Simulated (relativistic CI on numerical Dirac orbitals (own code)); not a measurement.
## Calculated levels, Fr⁵¹⁺

These numbers are calculated, not measured: Dirac-Coulomb-Breit CI, orbitals from a KLI potential per configuration, a model potential for QED, unscaled Slater integrals (own radial code, finite nucleus).

Configuration list (outside the closed core [Ar] 3d10): 4s2 4p6, 4s2 4p5 4d, 4s2 4p5 4f, 4s 4p6 4d, 4s 4p6 4f, 4p6 4d 4f, 4s2 4p5 5s, 4s2 4p5 5p, 4s2 4p5 5d, 4s 4p6 5s, 4s2 4p5 5f, 4s 4p6 5p, 4s2 4p5 5g, 4s 4p6 5d, 4p6 4f 5s, 4s 4p6 5f, 4s2 4p5 6s, 4s2 4p5 6p, 4s 4p6 5g, 4s2 4p5 6d, 4s2 4p5 6f, 4p6 4d2, 4p5 4d3, 4p5 4d2 4f, 4p5 4d2 5s, 4p5 4d2 5p, 4p6 4f2, 4p5 4d 4f2, 4p5 4f3, 4p5 4f2 5s, 4p5 4f2 5p, 4p6 4d 5s, 4p5 4d 4f 5s, 4p5 4d 5s2, 4p5 4d 5s 5p. Double excitations out of closed p, d and f shells are left out; levels of such configurations are missing from the list, as are those of other unlisted configurations, and high levels can miss mixing partners. These lack a partner that the ground configuration has and come out too high: 4s2 4p5 5d, 4s2 4p5 5f, 4s2 4p5 5g, 4s2 4p5 6s, 4s2 4p5 6p.

```tsv
No.	Configuration	Term	J	E (Ry)	%	Next component (%)
1	4s2 4p6	1S	0	0.0000	100	
2	4s2 4p5 4d	3P°	0	14.3537	100	
3	4s2 4p5 4d	3P°	1	14.8620	68	30 3D°
4	4s2 4p5 4d	3F°	3	15.0623	56	37 1F°
5	4s2 4p5 4d	3D°	2	15.2051	53	19 3F°
6	4s2 4p5 4d	3F°	4	18.0883	100	
7	4s2 4p5 4d	1D°	2	18.3341	47	43 3P°
8	4s2 4p5 4d	3D°	3	18.8391	70	29 1F°
9	4s2 4p5 4d	1P°	1	20.4624	51	28 3D°
10	4s2 4p5 4d	3F°	2	31.1553	73	22 1D°
11	4s2 4p5 4d	1P°	1	33.0555	47	41 3D°
12	4s2 4p5 4d	3P°	2	34.6055	45	38 3D°
13	4s2 4p5 4d	3F°	3	34.8420	42	35 1F°
14	4s2 4p5 4f	3D	1	35.7043	96	4 4s 4p6 4d 3D
15	4s2 4p5 4f	3D	2	36.2578	67	30 3F
16	4s2 4p5 4f	3G	4	36.4247	56	40 1G
17	4s2 4p5 4f	3F	3	36.7262	54	22 3G
18	4s2 4p5 4f	3G	5	37.1667	100	
19	4s2 4p5 4f	1F	3	37.4102	49	39 3D
20	4s2 4p5 4f	3F	4	37.8169	70	26 1G
21	4s2 4p5 4f	1D	2	37.9370	63	25 3F
22	4s 4p6 4d	3D	1	42.7532	96	4 4s2 4p5 4f 3D
23	4s 4p6 4d	3D	2	42.9628	69	28 1D
24	4s 4p6 4d	3D	3	45.8483	97	1 4s2 4p5 4f 3F
25	4s 4p6 4d	1D	2	46.6266	72	28 3D
26	4s2 4p5 4f	3G	3	52.6651	72	20 1F
27	4s2 4p5 4f	3F	2	53.2976	44	36 1D
28	4s2 4p5 4f	3D	3	53.7731	52	30 3F
29	4s2 4p5 4f	3G	4	53.7980	40	34 1G
30	4s 4p6 4f	3F°	2	63.9817	100	
31	4s 4p6 4f	3F°	3	64.1349	78	21 1F°
32	4s 4p6 4f	3F°	4	64.9287	100	
33	4s 4p6 4f	1F°	3	65.3067	78	21 3F°
34	4s2 4p5 5s	3P°	2	78.3253	100	
35	4s2 4p5 5s	1P°	1	78.5137	66	34 3P°
36	4s2 4p5 5p	3P	1	83.2286	49	33 3S
37	4s2 4p5 5p	3D	2	83.3164	50	33 1D
38	4p6 4d2	3F	2	85.4979	72	24 1D
39	4p6 4d2	3P	0	86.3638	68	31 1S
40	4p6 4d2	3F	3	88.7411	99	1 4p5 4d2 4f 3F
41	4p6 4d2	3P	2	89.1384	50	28 1D
42	4p6 4d2	1G	4	89.2654	72	28 3F
43	4p6 4d2	3P	1	89.2790	99	1 4p5 4d2 4f 3P
44	4s2 4p5 5p	1P	1	90.4240	55	36 3S
45	4s2 4p5 5p	3D	3	90.4386	100
```

Energies count from the lowest computed level; ° marks odd parity.

The mean weight of the leading LS term, summed over parents, in these 45 levels is 71 %, and that of the leading jj configuration (from the same eigenvectors) 98 %, so jj coupling describes them better and the LS labels are nominal.

At this charge energies of transitions that change n are usually good to better than 1 %, and those within a shell (Δn = 0) to a few per cent.

LS names give the leading component of a level, which can be under half, so a name can repeat, a term be missing and a line seem to break the LS rules.

Time and hardware: the run behind this took 2.8 s on one thread of Intel Xeon 6975P-C (Granite Rapids). The host was shared, so the time is rough.
